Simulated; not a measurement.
A made-up structure of CH6B2O, singlet:

C1  (-0.598, -0.109, -0.239)
B2  (-0.238, 1.389, -0.489)
B3  (0.521, -1.324, 0.073)
O4  (1.012, -1.736, 1.273)
H5  (0.872, 1.623, -0.677)
H6  (-0.531, 1.917, 0.489)
H7  (-0.885, 1.890, -1.298)
H8  (-1.625, -0.363, -0.292)
H9  (0.970, -1.936, -0.870)
H10  (0.658, -1.258, 2.026)
(Å)

It is relaxed with PBE-D4/def2-SVP and then PBE0-D4/def2-TZVP. Atoms count as bonded within 1.22 times the sum of their covalent radii (H–H: 0.88 Å). The end point is not checked to be a true minimum.

(1) Does its bonding change? (Judge from chemistry; the calculation decides.)

Answers

(1) By the calculation: Yes. Formed: C1–H6; broken: B2–H6.

Where it ends: The first stage lowers the energy by 2.69 eV in 39 steps. It ends as CH₆B₂O ([BH2][CH2][BH][OH]):
```xyz
10
angstrom
C -0.6535 0.1634 0.1343
B -0.0677 1.3347 -0.6831
B 0.3371 -1.0568 -0.0139
O 1.1220 -1.4914 0.9977
H 0.4486 2.2714 -0.1430
H -0.8485 0.4028 1.1832
H -0.0760 1.3001 -1.8800
H -1.5684 -0.1909 -0.3606
H 0.4426 -1.6537 -1.0467
H 1.0188 -0.9865 1.8096
```

Labels in which every atom is bracketed show which atoms are joined, not bond orders.

For scale, one of the runs: PBE0-D4/def2-TZVP relaxation, 160 basis functions, launched by `dft run in.yaml --threads 2 --pin off --events-out ev --progress --plain --max-ram 4352MiB`. Hardware: 2 CPU threads of an Arm Neoverse V1, shared host. Wall time about 34 s.
